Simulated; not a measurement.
Start from `C[O][Ti]([O]C)([O]C)[O]C` and change one atom or group to get `C[O][Ti]([Cl])([O]C)[O]C`.

PBE0-D4/def2-TZVP geometries, multiplicity 1. Each molecule was computed in one conformer, which needn't be the lowest.

Scalar relativity is left out up to krypton.

```csv
property,`C[O][Ti]([O]C)([O]C)[O]C`
LUMO energy (B3LYP/def2-TZVPP) / eV,-0.95
LUMO energy (PBE/def2-TZVPP) / eV,-1.64
HOMO–LUMO gap (PBE0/def2-TZVPP) / eV,6.93
HOMO–LUMO gap (B3LYP/def2-TZVPP) / eV,6.42
LUMO energy (ωB97M-V/def2-TZVPP) / eV,1.36
HOMO energy (PBE/def2-TZVPP) / eV,-6.07
```

Question: What does the change do to each property? (Estimate.)

Answer: the program gave:
| property | `C[O][Ti]([Cl])([O]C)[O]C` | shift |
| --- | --- | --- |
| LUMO energy (B3LYP/def2-TZVPP) / eV | -1.52 | -0.57 |
| LUMO energy (PBE/def2-TZVPP) / eV | -2.17 | -0.53 |
| HOMO–LUMO gap (PBE0/def2-TZVPP) / eV | 6.83 | -0.10 |
| HOMO–LUMO gap (B3LYP/def2-TZVPP) / eV | 6.30 | -0.12 |
| LUMO energy (ωB97M-V/def2-TZVPP) / eV | 0.92 | -0.44 |
| HOMO energy (PBE/def2-TZVPP) / eV | -6.64 | -0.57 |

With PBE0 the HOMO falls by 0.49 eV and the LUMO falls by 0.58 eV, so the gap narrows by about 0.09 eV. PBE moves the HOMO by -0.57 eV and ωB97M-V by -0.40 eV.

B3LYP here is the variant with VWN-RPA as its local correlation; programs differ in this.

Positive LUMOs are unbound, so they and the gaps depend on the basis.

Wall times of runs on species here (17 to 21 atoms): PBE0-D4/def2-TZVPP single point (2 runs), 2.5 to 5.5 s each; B97M-V/def2-TZVPP single point (2 runs), 3.4 to 6 s each; wB97M-V/def2-TZVPP single point (2 runs), 4.7 to 12 s each; PBE0-D4/def2-TZVP relaxation (2 runs), 30 to 47 s each. They ran on one NVIDIA H100 GPU, with 4 threads of AMD EPYC 7R13. The hosts and some GPUs were shared, and the program was a development build.
